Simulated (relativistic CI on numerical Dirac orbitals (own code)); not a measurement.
## Rg84+: computed level list

Method of calculation: Dirac-Coulomb-Breit CI, KLI orbitals optimised for each configuration, model QED, unscaled Slater integrals (own radial code, finite nucleus).

CI space (outside the closed core [Ne]): 3s2.3p6.3d9, 3s2.3p5.3d10, 3s.3p6.3d10, 3s2.3p6.3d8.4s, 3s2.3p6.3d8.4p, 3s2.3p6.3d8.4d, 3s2.3p4.3d10.4s, 3s2.3p5.3d9.4s, 3s2.3p6.3d8.4f, 3s2.3p6.3d7.4s2, 3s2.3p4.3d10.4p, 3s2.3p5.3d9.4p, 3s2.3p6.3d7.4s.4p, 3s2.3p4.3d10.4d, 3s2.3p6.3d7.4s.4d, 3s.3p5.3d10.4s, 3s2.3p6.3d8.5s, 3s2.3p5.3d9.4d, 3s2.3p6.3d7.4p2, 3s2.3p5.3d8.4s2, 3s2.3p5.3d9.4f, 3s2.3p6.3d8.5p, 3s2.3p6.3d7.4p.4d, 3s.3p5.3d10.4p, 3s.3p6.3d9.4s, 3s2.3p5.3d8.4s.4p, 3s2.3p6.3d8.5d, 3s2.3p6.3d8.5f, 3s2.3p6.3d8.5g, 3s2.3p6.3d7.4d2, 3s.3p5.3d10.4d, 3s2.3p5.3d8.4s.4d, 3s2.3p5.3d8.4p2, 3s2.3p4.3d9.4s2, 3s.3p6.3d9.4p, 3p6.3d10.4s. Levels of other configurations are missing.

The lowest level is 3s2.3p6.3d9 2D_5/2, with 100 % of that term; Hund's rules for 3s2.3p6.3d9 give 2D with J = 5/2, in agreement.

| No. | Configuration | Term | J | E (Ry) | % | jj configuration (%) |
| --- | --- | --- | --- | --- | --- | --- |
| 1 | 3s2.3p6.3d9 | 2D | 5/2 | 0.000 | 100 | 3d5/2^5 (100) |
| 2 | 3s2.3p6.3d9 | 2D | 3/2 | 33.617 | 100 | 3d3/2^3 3d5/2^6 (100) |
| 3 | 3s2.3p5.3d10 | 2P° | 3/2 | 82.867 | 100 | 3p3/2^3 (100) |
| 4 | 3s2.3p5.3d10 | 2P° | 1/2 | 274.368 | 100 | 3p1/2 3p3/2^4 (100) |
| 5 | 3d8(3F).4s | 4F | 9/2 | 290.775 | 82 | 3d5/2^4 4s (100) |
| 6 | 3d8(3F).4s | 2F | 7/2 | 291.216 | 61 | 3d5/2^4 4s (100) |
| 7 | 3d8(1D).4s | 2D | 5/2 | 292.077 | 48 | 3d5/2^4 4s (100) |
| 8 | 3d8(1D).4s | 2D | 3/2 | 292.314 | 49 | 3d5/2^4 4s (100) |
| 9 | 3d8(1S).4s | 2S | 1/2 | 294.889 | 57 | 3d5/2^4 4s (100) |
| 10 | 3d8(3F).4p | 4D° | 7/2 | 305.355 | 44 | 3d5/2^4 4p1/2 (100) |
| 11 | 3d8(3F).4p | 2G° | 9/2 | 305.500 | 41 | 3d5/2^4 4p1/2 (100) |
| 12 | 3d8(1D).4p | 2P° | 3/2 | 306.588 | 30 | 3d5/2^4 4p1/2 (100) |
| 13 | 3d8(1D).4p | 2F° | 5/2 | 306.668 | 39 | 3d5/2^4 4p1/2 (100) |
| 14 | 3s.3p6.3d10 | 2S | 1/2 | 308.655 | 100 | 3s (100) |
| 15 | 3d8(1S).4p | 2P° | 1/2 | 309.375 | 67 | 3d5/2^4 4p1/2 (100) |
| 16 | 3d8(3F).4s | 4F | 7/2 | 324.427 | 76 | 3d3/2^3 3d5/2^5 4s (100) |
| 17 | 3d8(3F).4s | 4F | 5/2 | 324.573 | 63 | 3d3/2^3 3d5/2^5 4s (100) |
| 18 | 3d8(3P).4s | 4P | 5/2 | 325.672 | 49 | 3d3/2^3 3d5/2^5 4s (100) |
| 19 | 3d8(3P).4s | 4P | 3/2 | 325.807 | 28 | 3d3/2^3 3d5/2^5 4s (100) |
| 20 | 3d8(1G).4s | 2G | 9/2 | 326.077 | 82 | 3d3/2^3 3d5/2^5 4s (100) |
| 21 | 3d8(1G).4s | 2G | 7/2 | 326.224 | 81 | 3d3/2^3 3d5/2^5 4s (100) |
| 22 | 3d8(3P).4s | 4P | 3/2 | 326.458 | 64 | 3d3/2^3 3d5/2^5 4s (100) |
| 23 | 3d8(3P).4s | 2P | 1/2 | 326.746 | 67 | 3d3/2^3 3d5/2^5 4s (100) |
| 24 | 3d8(3F).4p | 4G° | 7/2 | 338.942 | 54 | 3d3/2^3 3d5/2^5 4p1/2 (100) |
| 25 | 3d8(3F).4p | 4F° | 5/2 | 339.103 | 38 | 3d3/2^3 3d5/2^5 4p1/2 (100) |
| 26 | 3s2.3p6.3d8.4p | 2D° | 3/2 | 340.180 | 26 | 3d3/2^3 3d5/2^5 4p1/2 (100) |
| 27 | 3d8(3P).4p | 2D° | 5/2 | 340.370 | 29 | 3d3/2^3 3d5/2^5 4p1/2 (100) |
| 28 | 3d8(1G).4p | 2H° | 9/2 | 340.522 | 61 | 3d3/2^3 3d5/2^5 4p1/2 (100) |
| 29 | 3d8(3P).4p | 4P° | 1/2 | 340.806 | 51 | 3d3/2^3 3d5/2^5 4p1/2 (100) |
| 30 | 3d8(1G).4p | 2F° | 7/2 | 340.939 | 53 | 3d3/2^3 3d5/2^5 4p1/2 (100) |
| 31 | 3d8(3P).4p | 4D° | 3/2 | 341.311 | 42 | 3d3/2^3 3d5/2^5 4p1/2 (100) |
| 32 | 3d8(3F).4s | 4F | 3/2 | 358.825 | 65 | 3d3/2^2 3d5/2^6 4s (100) |
| 33 | 3d8(3F).4s | 2F | 5/2 | 358.994 | 37 | 3d3/2^2 3d5/2^6 4s (100) |
| 34 | 3d8(1S).4s | 2S | 1/2 | 362.070 | 43 | 3d3/2^2 3d5/2^6 4s (100) |
| 35 | 3s2.3p5.3d9.4s | 4F° | 9/2 | 370.947 | 96 | 3p3/2^3 3d5/2^5 4s (96) |
| 36 | 3s2.3p5.3d9.4s | 2F° | 7/2 | 371.780 | 73 | 3p3/2^3 3d5/2^5 4s (98) |
| 37 | 3s2.3p5.3d9.4s | 2D° | 5/2 | 372.222 | 43 | 3p3/2^3 3d5/2^5 4s (91) |
| 38 | 3s2.3p5.3d9.4s | 2D° | 3/2 | 372.758 | 50 | 3p3/2^3 3d5/2^5 4s (96) |
| 39 | 3d8(3F).4p | 4G° | 5/2 | 373.285 | 47 | 3d3/2^2 3d5/2^6 4p1/2 (100) |
| 40 | 3s2.3p5.3d9.4s | 2D° | 5/2 | 373.706 | 39 | 3p3/2^3 3d5/2^5 4s (65) |
| 41 | 3s2.3p5.3d9.4s | 4D° | 7/2 | 373.751 | 54 | 3p3/2^3 3d5/2^5 4s (75) |
| 42 | 3d8(3F).4p | 2D° | 3/2 | 374.003 | 43 | 3d3/2^2 3d5/2^6 4p1/2 (100) |
| 43 | 3s2.3p5.3d9.4s | 2P° | 1/2 | 375.162 | 54 | 3p3/2^3 3d5/2^5 4s (68) |
| 44 | 3d8(3F).4p | 4G° | 11/2 | 375.509 | 82 | 3d5/2^4 4p3/2 (100) |
| 45 | 3s2.3p5.3d9.4s | 2P° | 3/2 | 375.547 | 48 | 3p3/2^3 3d5/2^5 4s (79) |

Energies count from the lowest computed level; ° marks odd parity. Percentages are summed over parent terms; the parents shown are those of the largest component, closed shells are left out there. Filled j subshells are mostly left out of the jj labels.

The mean weight of the leading LS term, summed over parents, in these 45 levels is 59 %, and that of the leading jj configuration (from the same eigenvectors) 97 %, so jj coupling describes them better and the LS labels are nominal.

At this charge energies of transitions that change n are usually good to better than 1 %, and those within a shell (Δn = 0) to a few per cent.

LS names give the leading component of a level, which can be under half, so a name can repeat, a term be missing and a line seem to break the LS rules.

The run behind this took 8.4 s of wall time on one thread (processor not recorded).
